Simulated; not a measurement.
The numbers below are computed, except where a source is named.
Er IV, 65 electrons, occupied as [Kr] 4d10 4f11.5 5s2 5p5.5 (fractional occupations, a model configuration). Code: a radial shooting solver on a logarithmic mesh with Libxc functionals. Model: scalar-relativistic Kohn-Sham, PBE, spin-unpolarised, spherical densities, finite nucleus; Fermi nuclear charge, rms radius 5.2516 fm.

Unscreened Slater integrals over Kohn-Sham orbitals (hartree). Empty in this configuration: 5d.

integral,value
"F0(4f,4f)",1.1980
"F2(4f,4f)",0.55905
"F4(4f,4f)",0.34873
"F6(4f,4f)",0.25032
"F0(4f,5p)",0.74975
"F2(4f,5p)",0.25558
"G2(4f,5p)",0.13495
"G4(4f,5p)",0.10345
"F0(4f,5s)",0.84534
"G3(4f,5s)",0.15833
"F0(4f,4d)",1.3444
"F2(4f,4d)",0.63725
"F4(4f,4d)",0.40516
"G1(4f,4d)",0.74638
"G3(4f,4d)",0.46828
"G5(4f,4d)",0.33095
"F0(4f,5d)",0.54777
"F2(4f,5d)",0.13588
"F4(4f,5d)",0.066625
"G1(4f,5d)",0.067890
"G3(4f,5d)",0.053436
"G5(4f,5d)",0.040288
"F0(5p,5p)",0.62514
"F2(5p,5p)",0.33744
"F0(5p,5s)",0.66985
"G1(5p,5s)",0.44713
"F0(5p,4d)",0.78482
"F2(5p,4d)",0.21343
"G1(5p,4d)",0.058122
"G3(5p,4d)",0.056641
"F0(5p,5d)",0.49828
"F2(5p,5d)",0.23966
"G1(5p,5d)",0.27969
"G3(5p,5d)",0.17237
"F0(5s,5s)",0.72886
"F0(5s,4d)",0.89520
"G2(5s,4d)",0.091770
"F0(5s,5d)",0.51748
"G2(5s,5d)",0.17379
"F0(4d,4d)",1.5445
"F2(4d,4d)",0.78419
"F4(4d,4d)",0.52446
"F0(4d,5d)",0.56189
"F2(4d,5d)",0.10084
"F4(4d,5d)",0.040353
"G0(4d,5d)",0.020910
"G2(4d,5d)",0.024801
"G4(4d,5d)",0.020360
"F0(5d,5d)",0.43023
"F2(5d,5d)",0.22552
"F4(5d,5d)",0.14892

Derived for the open shells (J is the average intra-shell exchange parameter used in DFT+U). 4f: F4/F2 = 0.624, F6/F2 = 0.448, J = (286 F2 + 195 F4 + 250 F6)/6435 = 0.04514 hartree. 5p: J = F2/5 = 0.06749 hartree.

Timing: the run behind this needed 0.14 s (wall time) on one thread of Arm Neoverse V2. The host was shared with other jobs, which can slow a run.
